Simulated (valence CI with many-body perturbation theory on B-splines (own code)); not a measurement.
## E1 line list for Lr LXXXIX

Method: valence CI with perturbative core correlation (CI+MBPT): five valence electrons over a frozen Dirac-Fock core [Ne], a basis of 9 s, 9 p, 8 d, 6 f, 3 g, 1 h functions for each j, with the one-electron correlation potential Σ1 (screened to all orders), the two-electron term Σ2, the three-electron term Σ3, Breit, model QED; selected single and double excitations, second order for the rest (own B-spline code, finite nucleus).

No measured spectrum was set against this ion. As an estimate, large intervals hold to a few tenths of a per cent, small ones and those within an open d or f shell to about a per cent. Among the levels kept, up to 620 cm⁻¹ of a level comes from second order outside the variational space, and about a tenth of that is noise between levels of different J, which matters for small intervals.

Lines 201 to 224 of 224 in falling wavelength, among levels below 24779 × 10³ cm⁻¹, chosen from the strongest by gf and those to the six lowest levels. Wavelengths and rates use the calculated energies. Electric multipoles are in the length gauge, E1 and E2 with the static RPA response of the core. Weak lines are less certain than strong ones. Lines between different terms over intervals too small for the method are left out, as are lines whose strength nearly cancels. The highest levels of a list are the least certain.

Levels are named by their leading jj configuration (3d3/2^4 stands for four electrons in 3d with j = 3/2), which in mixed levels can hold well under half, so a name can repeat and another be missing. Letters in brackets count levels of one name in rising energy.

```tsv
λ vac (nm)	Upper	Lower	A (s⁻¹)	log gf	Branch %
0.5427	(3s^2 3p1/2 3d3/2 3d5/2) J=7/2 [b]	(3s^2 3p1/2^2 3d5/2) J=5/2	1.06e+14	0.57	98.2
0.5420	(3s^2 3p1/2 3p3/2 3d3/2) J=1/2 [c]	(3s^2 3p1/2^2 3p3/2) J=3/2	1.04e+14	-0.04	100.0
0.5408	(3s^2 3p1/2 3d3/2^2) J=1/2	(3s^2 3p1/2^2 3d3/2) J=3/2	1.00e+14	-0.06	99.9
0.5402	(3s^2 3p1/2 3p3/2 3d3/2) J=3/2 [c]	(3s^2 3p1/2^2 3p3/2) J=3/2	1.57e+14	0.44	100.0
0.5399	(3s^2 3p1/2 3d3/2 3d5/2) J=3/2 [b]	(3s^2 3p1/2^2 3d5/2) J=5/2	1.22e+14	0.33	98.5
0.5385	(3s^2 3p1/2 3d3/2^2) J=3/2	(3s^2 3p1/2^2 3d3/2) J=3/2	1.54e+14	0.43	100.0
0.4869	(3s 3p1/2^2 3p3/2 3d5/2) J=5/2	(3s^2 3p1/2^2 3d3/2) J=3/2	1.91e+08	-5.39	0.0
0.4836	(3s 3p1/2^2 3p3/2 3d5/2) J=3/2 [a]	(3s^2 3p1/2^2 3d3/2) J=3/2	3.83e+11	-2.27	7.7
0.4789	(3s^2 3p1/2 3p3/2 3d5/2) J=3/2 [a]	(3s^2 3p1/2^2 3p3/2) J=3/2	2.02e+11	-2.56	13.4
0.4789	(3s^2 3p1/2 3d3/2 3d5/2) J=5/2 [a]	(3s^2 3p1/2^2 3d3/2) J=3/2	2.93e+05	-8.22	0.0
0.4779	(3s^2 3p1/2 3p3/2 3d5/2) J=5/2 [a]	(3s^2 3p1/2^2 3p3/2) J=3/2	3.92e+10	-3.09	3.0
0.4774	(3s 3p1/2^2 3p3/2 3d5/2) J=1/2	(3s^2 3p1/2^2 3d3/2) J=3/2	4.99e+10	-3.47	2.2
0.4768	(3s 3p1/2^2 3p3/2 3d5/2) J=3/2 [b]	(3s^2 3p1/2^2 3d3/2) J=3/2	2.93e+10	-3.40	0.3
0.4763	(3s^2 3p1/2 3d3/2 3d5/2) J=5/2 [b]	(3s^2 3p1/2^2 3d3/2) J=3/2	3.19e+09	-4.19	0.0
0.4758	(3s^2 3p1/2 3d3/2 3d5/2) J=3/2 [a]	(3s^2 3p1/2^2 3d3/2) J=3/2	1.13e+11	-2.81	3.2
0.4746	(3s^2 3p1/2 3d3/2 3d5/2) J=1/2	(3s^2 3p1/2^2 3d3/2) J=3/2	5.77e+09	-4.41	0.2
0.4737	(3s^2 3p1/2 3p3/2 3d5/2) J=5/2 [b]	(3s^2 3p1/2^2 3p3/2) J=3/2	1.27e+10	-3.59	0.3
0.4701	(3s^2 3p1/2 3p3/2 3d5/2) J=3/2 [b]	(3s^2 3p1/2^2 3p3/2) J=3/2	1.44e+11	-2.72	6.6
0.4695	(3s^2 3p1/2 3p3/2 3d5/2) J=1/2	(3s^2 3p1/2^2 3p3/2) J=3/2	3.45e+11	-2.64	12.4
0.4632	(3s^2 3p1/2 3d3/2 3d5/2) J=5/2 [c]	(3s^2 3p1/2^2 3d3/2) J=3/2	7.54e+09	-3.84	0.0
0.4609	(3s^2 3p1/2 3d3/2 3d5/2) J=3/2 [b]	(3s^2 3p1/2^2 3d3/2) J=3/2	4.85e+10	-3.21	0.0
0.4323	(3s 3p1/2^2 3d3/2^2) J=3/2	(3s^2 3p1/2^2 3p3/2) J=3/2	4.18e+05	-8.33	0.0
0.4299	(3s 3p1/2^2 3d3/2^2) J=5/2	(3s^2 3p1/2^2 3p3/2) J=3/2	5.13e+10	-3.07	20.7
0.4249	(3s 3p1/2^2 3d3/2^2) J=1/2	(3s^2 3p1/2^2 3p3/2) J=3/2	8.02e+07	-6.36	0.0
```

**Question.** How does gf follow from A for the line at 0.5402 nm?

**Answer.** gf = 1.4992 × (2J+1)_upper × A / σ², with σ = 18510672 cm⁻¹ and 2J+1 = 4: gf = 2.75.

Run time: the run behind this took 2.4 min on one thread of Intel Xeon 6975P-C (Granite Rapids). The host was shared, so the time is rough.
